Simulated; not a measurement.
All-electron atom: the astatine ion At10+ in [Xe] 4f14 5d7. All-electron calculation, Dirac Kohn-Sham, LB94 model potential, spin-unpolarised, spherical densities, finite nucleus; open shells fill j = l - 1/2 first; Fermi nuclear charge, rms radius 5.5391 fm. Program: a radial shooting solver on a logarithmic mesh with Libxc functionals.

Normalised radial functions P(r) = r R(r) (large component), r in bohr:

r,5p1/2
0.001351,0.0213
0.001773,0.0282
0.002327,0.0376
0.003079,0.0511
0.004042,0.0693
0.005305,0.0943
0.006963,0.1281
0.009213,0.1738
0.01209,0.2287
0.01587,0.2901
0.02083,0.3463
0.02757,0.3746
0.03618,0.3378
0.0475,0.2003
0.06234,-0.0473
0.08249,-0.3497
0.1083,-0.5219
0.1421,-0.3768
0.1865,0.1174
0.2468,0.6567
0.324,0.6828
0.4252,0.0235
0.5582,-0.8751
0.7385,-1.3233
0.9694,-1.0843
1.272,-0.5586
1.67,-0.1745
2.21,-0.0277
2.9,-0.0021

5p1/2: eigenvalue -301.66 eV, 3 radial nodes at r = 0.0596, 0.177, 0.428 bohr, <r> = 0.814 bohr, 90 % of the charge inside 1.16 bohr.

Cost: the calculation behind this took 0.24 s of wall time on one thread (processor not recorded).
